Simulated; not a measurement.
Q: Coherent X-ray form factor from a spherical all-electron density. All-electron calculation, scalar-relativistic Kohn-Sham, exchange-only LDA, spin-polarised, spherical densities, point nucleus. Program: a radial shooting solver on a logarithmic mesh with Libxc functionals.

sin(theta)/lambda (1/angstrom)  f0 (electrons)
0.05                                    89.403
0.1                                     87.676
0.15                                    84.998
0.2                                     81.622
0.25                                    77.830
0.3                                     73.882
0.4                                     66.283
0.5                                     59.698
0.6                                     54.199
0.8                                     45.512
1                                       38.808
1.25                                    32.363
1.5                                     27.327
2                                       19.901

The species is in the configuration that NIST lists as its ground one. Which atom or ion scatters so?

A: The einsteinium ion Es9+, [Rn] 5f4. Extrapolating in s^2 from the first two rows gives f0(0) = 90.0, near the electron count 90; among species with that count, the fall with angle is slower the higher Z, and the table is that of Z = 99; from so few rows the species is fixed only to a neighbour or two.

Timing: the run behind this needed 0.37 s (wall time) on one thread (processor not recorded).
